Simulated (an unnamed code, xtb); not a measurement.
One start relaxed at several levels (xtb for GFN2-xTB, else the unnamed code in def2-TZVP; correlated levels with the program's default frozen cores; the unnamed code runs restricted): H4Si4, drawn as [SiH3][Si]1=[SiH][Si]1.

```xyz
8

Si     0.1406    -1.3272     1.1214
Si    -1.9147     1.6415    -1.1105
Si     0.1735     1.8635    -1.6335
Si    -0.4075     0.3550    -0.2413
H      1.0712    -0.8393     2.1501
H     -1.0737    -1.8500     1.7649
H      0.7843    -2.3961     0.3435
H      1.2263     2.5525    -2.3945
```
Charge 0, spin multiplicity 1.

MP2 started from a stationary point reached with PBE0/def2-TZVP. The start has about Cs symmetry, which a relaxation tends to keep; saddle points are then followed down their imaginary modes, and whether a run stops on one can hang on numerical noise. Bonds are judged by distance (1.2 times the sum of covalent radii, 1.32 for bridging hydrogen, 1.5 where pieces are held stiffly; atoms across a flat four-ring of two O, N, S or halogen bridges, and doubly bridged s-block atoms, are not joined).

| level | first stationary point | lowering from it (kcal/mol) | final structure | point group | Si–Si bonds (Å) | Si–H bonds (Å) | lowest mode (cm⁻¹) | rough cost (core-s, shared machine) |
|---|---|---|---|---|---|---|---|---|
| GFN2-xTB | probably a shallow saddle point (25i cm⁻¹; another run reaches a lower structure with the same bonds) | 0.0 | same bonds | C1 | 2.253 to 2.336 | 1.478 to 1.485 | 17 | - |
| PBE | minimum | 0.0 | same bonds | Cs | 2.153 to 2.345 | 1.496 to 1.503 | 38 | 200 |
| PBE0 | minimum | 0.0 | same bonds | Cs | 2.133 to 2.336 | 1.486 to 1.490 | 35 | 400 |
| MP2 | minimum | 0.0 | same bonds | Cs | [?] | [?] | 39 | 900 (from a pre-relaxed start) |

Problem. Estimate the withheld MP2 entries.

Solution. 
- MP2, Si–Si bonds (Å): 2.147 to 2.343
- MP2, Si–H bonds (Å): 1.478 to 1.482

GFN2-xTB: Another start of this set ends 9.40 kcal/mol lower at this level (bonds 4 H–Si, 3 Si–Si; C1).
PBE: Another start of this set ends 1.92 kcal/mol lower at this level ([SiH]1=[SiH][SiH]=[SiH]1; D2d).
MP2: Another start of this set ends 2.83 kcal/mol lower at this level ([SiH]1=[SiH][SiH]=[SiH]1; D2d).
